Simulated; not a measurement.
Input file:

```yaml
crystal:
  periodic: [false, false, false]
  atoms:
    - { symbol: B, position_ang: [0.0, 0.0, 0.0] }
    - { symbol: O, position_ang: [0.0, 0.0, 1.76] }
    - { symbol: H, position_ang: [-0.9095, -0.2814, 2.0971] }
    - { symbol: H, position_ang: [1.0305, 0.0, -0.595] }
    - { symbol: H, position_ang: [-1.0305, 0.0, -0.595] }
    - { symbol: "N", position_ang: [0.0829, 1.7537, 0.5833] }
    - { symbol: H, position_ang: [0.4765, 1.9752, 1.5423] }
    - { symbol: C, position_ang: [-0.397, 2.8399, -0.283] }
    - { symbol: H, position_ang: [-0.6674, 2.4284, -1.2779] }
    - { symbol: H, position_ang: [-1.2899, 3.3132, 0.1762] }
    - { symbol: H, position_ang: [0.4035, 3.5996, -0.4026] }
    - { symbol: H, position_ang: [0.0529, 1.1189, 1.5507] }
basis:
  gaussian: { orbitals: "6-31G*" }
hamiltonian:
  xc: b3lyp
  dispersion: d4
relax:
  f_tol: 0.15
  max_steps: 25
  restrain:
    - { distance: [0, 5], at: 1.55, k: 30.0 }
    - { distance: [11, 1], at: 1.01, k: 30.0 }
    - { distance: [0, 1], at: 2.61, k: 30.0 }
    - { distance: [11, 5], at: 2.26, k: 30.0 }
```

Launched with:

```bash
$ dft run input.yaml --threads 1 --pin off --max-ram 2048MiB --backend cpu --events-out ev --progress --plain --runs-dir out
```

Hardware: 1 thread of Arm Neoverse V1, on a shared host.

Roughly how long does this run take, and how much memory?

53 s, with a peak of 0.14 GiB, for 15 ionic steps.
